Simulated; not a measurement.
The multiplicity was assumed; other spin states weren't computed. def2 core potentials replace the inner electrons of Au.

B3LYP has the VWN-RPA correlation part, as in Gaussian. 

Cartesian coordinates (Å):
```xyz
17

Au    -0.0001     0.0000    -0.0001
N      5.5831     1.1254    -0.3125
C      4.4191     1.1382    -0.2109
C      3.0030     1.1045    -0.0948
S      2.2915    -0.4881    -0.2684
C      2.2719     2.2509     0.1362
S      0.5260     2.2805     0.2900
C      2.9013     3.5184     0.2685
N      3.3818     4.5773     0.3832
N     -5.5833    -1.1251     0.3101
C     -4.4192    -1.1380     0.2094
C     -3.0030    -1.1044     0.0939
S     -2.2919     0.4886     0.2653
C     -2.2718    -2.2510    -0.1354
S     -0.5258    -2.2809    -0.2880
C     -2.9011    -3.5186    -0.2667
N     -3.3816    -4.5777    -0.3801
```
Charge -1, spin multiplicity 1.

Problem. Estimate the LUMO, total energy and HOMO that B3LYP-D3(BJ)/def2-SVPD // r2SCAN-D4/def2-SVP returns for this input.

Solution. 
The LUMO is -1.16 eV, the total energy is -2251.7942 Ha and the HOMO is -3.40 eV.
